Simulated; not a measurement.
Results of a calculation; reference values are marked as such.
All-electron atom: Bk87+ in [Ne].

Code: a radial shooting solver on a logarithmic mesh with Libxc functionals. Model: scalar-relativistic Kohn-Sham, BLYP, spin-polarised, spherical densities, finite nucleus; Fermi nuclear charge, rms radius 5.82 fm (estimated from 0.836 A^(1/3) + 0.57 fm).

Energy parts (eV):
part                       energy
total                  -557434.32
kinetic                 717122.92
electron-nucleus      -1300225.93
Hartree                  31068.13
exchange-correlation     -5399.44

Orbitals (lengths in bohr, moments of r in powers of bohr; <r^-3> diverges for s and p1/2):
orbital  occ.  eigenvalue (eV)       <r^4>  <1/r>      <r>  <r^-3>
1s          2        -141473.5   1.463e-07  135.4  0.01259       -
2s          2        -34096.76  0.00001838  32.37  0.05218       -
2p          6        -29462.59  0.00001719  26.23  0.04911   61730

The highest occupied level is 2p at -29463 eV. The density falls to 0.001 e/bohr^3 at r = 0.24 bohr.

Timing: the run behind this took 0.09 s on one thread (processor not recorded).
